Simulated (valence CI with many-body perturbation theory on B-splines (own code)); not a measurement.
Hyperfine factors and g values of Ts¹¹⁰⁺

Computed by relativistic CI+MBPT: five valence electrons over a frozen Dirac-Fock core [He], radial functions for each j: 9 s, 9 p, 8 d, 6 f, 3 g, 1 h, with the one-electron correlation potential Σ1 (screened to all orders), the two-electron term Σ2, the three-electron term Σ3, Breit, model QED; selected single and double excitations, second order for the rest (own B-spline code, finite nucleus).

The last digits are not significant, and no measured levels were compared; by estimate large intervals hold to a few tenths of a per cent, small ones and those within an open d or f shell to about a per cent. Among the levels kept, up to 970 cm⁻¹ of a level comes from second order outside the variational space, and about a tenth of that is noise between levels of different J, which matters for small intervals. The start configuration was taken from a lighter ion of the sequence.

A/g_I is the dipole constant over the nuclear g factor μ/I (μ in nuclear magnetons, uniformly magnetised nucleus), B/Q the quadrupole constant per barn. Both hold the static response of the core; the bare values leave it out. Large factors of s and p1/2 electrons are usually good to 5 to 10 %; those of open d and f shells near neutrality can be off by tens of per cent, and small factors of p3/2, d and f electrons come from cancelling terms and can be off by a factor of two or in sign, in half-filled shells by more. B is blank for J = 1/2, where it vanishes, and for nearly pure S terms. Energies count from the lowest level.

Levels are named by their leading jj configuration (3d3/2^4 stands for four electrons in 3d with j = 3/2), which in mixed levels can hold well under half, so a name can repeat and another be missing. Letters in brackets count levels of one name in rising energy.

```tsv
Level	E (eV)	g	A/g_I (MHz)	A/g_I bare	B/Q (MHz/b)	B/Q bare
(2s^2 2p1/2^2 2p3/2) J=3/2	0	1.242	3870000	3940000	8650000	8660000
(2s^2 2p1/2 2p3/2^2) J=3/2	14382	1.386	-2.89e+07	-2.88e+07	177000	177000
(2s^2 2p1/2 2p3/2^2) J=5/2	14389	1.092	3.67e+07	3.67e+07	-3840	-3850
(2s^2 2p1/2 2p3/2^2) J=1/2	14516	0.504	1.68e+08	1.68e+08		
(2s 2p1/2^2 2p3/2^2) J=5/2	14926	1.364	7.65e+07	7.59e+07	411000	412000
(2s 2p1/2^2 2p3/2^2) J=1/2	15146	1.856	3.67e+08	3.64e+08		
(2s 2p1/2^2 2p3/2^2) J=3/2	15151	1.118	-6.89e+07	-6.80e+07	-344000	-345000
(2s^2 2p1/2^2 3s) J=1/2	20247	1.941	1.05e+08	1.04e+08		
(2s^2 2p1/2^2 3p1/2) J=1/2	20416	0.600	5.15e+07	5.14e+07		
(2s^2 2p1/2^2 3p3/2) J=3/2	24657	1.293	1270000	1300000	2960000	2960000
(2s^2 2p1/2^2 3d3/2) J=3/2	24807	0.757	696000	697000	555000	556000
(2s^2 2p1/2^2 3d5/2) J=5/2	25602	1.162	216000	215000	485000	486000
(2s^2 2p3/2^3) J=3/2	29015	1.237	3930000	3990000	-8900000	-8910000
(2s 2p1/2 2p3/2^3) J=3/2 [a]	29421	1.549	7.21e+07	7.13e+07	-6630000	-6640000
(2s 2p1/2 2p3/2^3) J=5/2	29450	1.212	1.10e+08	1.09e+08	-9180000	-9190000
(2s 2p1/2 2p3/2^3) J=3/2 [b]	29618	0.912	6260000	6790000	-3540000	-3540000
(2s 2p1/2 2p3/2^3) J=1/2	29624	1.287	-1.73e+08	-1.72e+08		
(2p1/2^2 2p3/2^3) J=3/2	30240	1.239	3700000	3900000	-8720000	-8740000
(2s^2 2p1/2^2 4s) J=1/2	31665	1.970	4.18e+07	4.15e+07		
(2s^2 2p1/2^2 4p1/2) J=1/2	31726	0.631	2.09e+07	2.09e+07		
(2s^2 2p1/2^2 4p3/2) J=3/2	33465	1.311	548000	563000	1310000	1310000
(2s^2 2p1/2^2 4d3/2) J=3/2	33524	0.776	304000	304000	266000	266000
(2s^2 2p1/2^2 4d5/2) J=5/2	33865	1.179	102000	102000	221000	222000
(2s^2 2p1/2^2 4f5/2) J=5/2	33884	0.835	74700	74700	70800	71100
(2s^2 2p1/2^2 4f7/2) J=7/2	34036	1.122	36400	36400	72100	72400
(2s^2 2p1/2 2p3/2 3s) J=3/2 [a]	34694	1.604	3300000	3160000	5820000	5820000
(2s^2 2p1/2 2p3/2 3s) J=5/2	34699	1.233	5.72e+07	5.70e+07	8660000	8670000
(2s^2 2p1/2 2p3/2 3s) J=1/2	34713	1.249	-8.48e+07	-8.44e+07		
(2s^2 2p1/2 2p3/2 3s) J=3/2 [b]	34718	0.870	4.02e+07	4.03e+07	4750000	4750000
(2s^2 2p1/2 2p3/2 3p1/2) J=1/2	34847	1.694	-6.69e+07	-6.67e+07		
(2s^2 2p1/2 2p3/2 3p1/2) J=3/2 [a]	34847	1.057	3.04e+07	3.04e+07	1690000	1690000
(2s^2 2p1/2 2p3/2 3p1/2) J=5/2	34848	0.966	4.64e+07	4.64e+07	8610000	8620000
(2s^2 2p1/2 2p3/2 3p1/2) J=3/2 [b]	34990	1.239	6860000	6920000	8740000	8750000
(2s 2p1/2^2 2p3/2 3s) J=5/2	35169	1.504	9.70e+07	9.62e+07	8740000	8750000
(2s 2p1/2^2 2p3/2 3s) J=3/2 [a]	35240	1.337	1.08e+08	1.07e+08	4170000	4180000
(2s 2p1/2^2 2p3/2 3p1/2) J=5/2	35345	1.238	8.62e+07	8.56e+07	8660000	8670000
(2s 2p1/2^2 2p3/2 3p1/2) J=3/2 [a]	35358	1.559	1.06e+08	1.05e+08	5900000	5900000
(2s 2p1/2^2 2p3/2 3s) J=1/2	35369	0.798	-1.51e+08	-1.50e+08		
(2s 2p1/2^2 2p3/2 3s) J=3/2 [b]	35403	1.318	-3.93e+07	-3.87e+07	6570000	6580000
(2s 2p1/2^2 2p3/2 3p1/2) J=1/2	35530	1.242	-1.34e+08	-1.32e+08
```

The run behind this needed 3.6 min (wall time) on one thread of AMD EPYC 7R43 (Zen 3). The host was shared with other jobs.
